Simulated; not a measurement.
Reactions of CH6BrNOSi, SMILES `CN[SiH](O)Br`.

Gas-phase electronic energies from the program, PBE0-D4/def2-TZVP geometries. CBS: MP2 limit from def2 TZ/QZ plus the TZ coupled-cluster correction, frozen cores. This one scheme is used for every species. Functionals use def2-TZVPP. B3LYP here is the variant with VWN-RPA as its local correlation; programs differ in this. def2 core potentials past Kr. For Br, Se, Zr outer-core shells are correlated without core-valence functions, which leaves a few kJ/mol of doubt a bond. Scalar relativity is left out up to krypton. Each species was taken in one conformer, which may not be the lowest.

| reaction | B3LYP-D4 (kJ/mol) | PBE-D4 (kJ/mol) | HF/CBS(def2) (kJ/mol) | MP2/CBS(def2) (kJ/mol) |
| --- | --- | --- | --- | --- |
| `CN[SiH](O)Br` + HCl → `CCl` + `N[SiH](O)Br` | -15 | -16 | -21 | -17 |
| `CN[SiH](O)Br` + `NC(O)O[SiH3]` → `O[SiH](Br)O[SiH3]` + `CNC(N)O` | -69 | -64 | -78 | -76 |
| `CN[SiH](O)Br` + `C=NC(C)O` → `C=N[SiH](O)Br` + `CNC(C)O` | 27 | 27 | 24 | 28 |
| `CN[SiH](O)Br` + `O[SiH2][SiH](O)F` → `CN[SiH](O)O` + `O[SiH](F)[SiH2]Br` | -23 | -23 | -26 | -23 |
| `CN[SiH](O)Br` + `O[SiH2][SeH]` → `C[Se][SiH2]O` + `N[SiH](O)Br` | -29 | -30 | -25 | -37 |
| `CN[SiH](O)Br` + `[F][Zr]([F])([Cl])[SeH]` → `CN[SiH](F)Br` + `[OH][Zr]([F])([Cl])[SeH]` | -5 | 1 | -11 | -11 |

Q: Give the CCSD(T)/CBS values in the same order. (Estimate.)

A: Computed: -15, -74, 28, -24, -32, -9 kJ/mol.

Largest T1 diagnostic: 0.016, for `[F][Zr]([F])([Cl])[SeH]`.

Wall-clock times of runs on species here (2 to 14 atoms): PBE-D4/def2-TZVPP single point (18 runs), 0.25 to 7.5 s each on 2 to 4 threads; CCSD(T)/def2-TZVPP single point (18 runs), 0.25 s to 5.1 min each on 2 to 4 threads, plus one NVIDIA H100 GPU for 2 of the runs. They ran on various AMD EPYC, Arm Neoverse and Intel Xeon processors (where recorded). Some hosts and some GPUs were shared, and the program was a development build.
